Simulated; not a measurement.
Results of a calculation; reference values are marked as such.
The nuclear charge of neutral einsteinium is varied continuously with 99 electrons held in [Rn] 5f11 7s2. Code: a radial shooting solver on a logarithmic mesh with Libxc functionals. Model: scalar-relativistic Kohn-Sham, BLYP, spin-unpolarised, spherical densities, finite nucleus; Fermi nuclear charge, rms radius 5.85 fm (estimated from 0.836 A^(1/3) + 0.57 fm). By the Hellmann-Feynman theorem dE/dZ = E(electron-nucleus)/Z, the electronic potential at the nucleus (averaged over a nucleus of fixed radius). The scalar-relativistic energy here is not variational (the density holds large components alone), so the two differ by a part that grows with Z.

\begin{tabular}{lrrrrr}
Z & E (hartree) & E(electron-nucleus)/Z (hartree) & HOMO & e(HOMO) (eV) & <r> HOMO (bohr) \\ \hline
98.8 & -33618.2386 & -873.337 & 5f & -2.105 & 1.188 \\
99 & -33795.8859 & -876.515 & 7s & -3.923 & 3.890 \\
99.2 & -33974.1921 & -879.697 & 7s & -5.197 & 3.740 \\
99.4 & -34153.1587 & -882.886 & 7s & -6.548 & 3.610 \\
99.6 & -34332.7871 & -886.082 & 7s & -7.968 & 3.495 \\
99.8 & -34513.0790 & -889.286 & 7s & -9.454 & 3.393 \\
100 & -34694.0363 & -892.498 & 7s & -11.000 & 3.300 \\
\end{tabular}

The central difference of E at Z = 99 is -889.884 hartree, to compare with the third column; the second derivative is -16.5 hartree.

Run times: 7 timed runs behind this needed 0.19 to 0.22 s of wall time each (median 0.22 s), on one thread (processor not recorded).
